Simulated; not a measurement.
The gradient vanishes at this geometry of GeH2(CH3)2 (point group Cs).

```xyz
11

Ge    -0.5757     0.0000    -0.5125
C     -0.8084     0.0000     1.4236
H     -1.8651     0.0000     1.6910
H     -0.3419    -0.8847     1.8583
H     -0.3419     0.8847     1.8583
C      1.3301     0.0000    -0.9632
H      1.9298     0.0000    -0.0524
H      1.5919    -0.8833    -1.5447
H      1.5919     0.8833    -1.5447
H     -1.2554     1.2401    -1.1068
H     -1.2554    -1.2401    -1.1068
```
Charge 0, spin multiplicity 1.

Problem. Minimum or saddle, according to frozen-core MP2/def2-TZVP, restricted as run?

Solution. First-order saddle, 146i cm⁻¹. Harmonic wavenumbers (cm⁻¹): 146i, 152, 182, 434, 606, 608, 625, 680, 849, 853, 868, 881, 915, 1283, 1290, 1482, 1483, 1487, 1488, 2196, 2200, 3075, 3080, 3176, 3178, 3180, 3186. The lowest imaginary mode moves mainly H8, H9, H7. Stepping along it and relaxing lowers the energy by 1.14 kcal/mol: the bonds are kept, in a shape that is tetrahedral (that point against this one: another conformation, C–Ge–C–H torsions 60/180° against 0/60/120/180°), and the point group is then C2v (minimum).
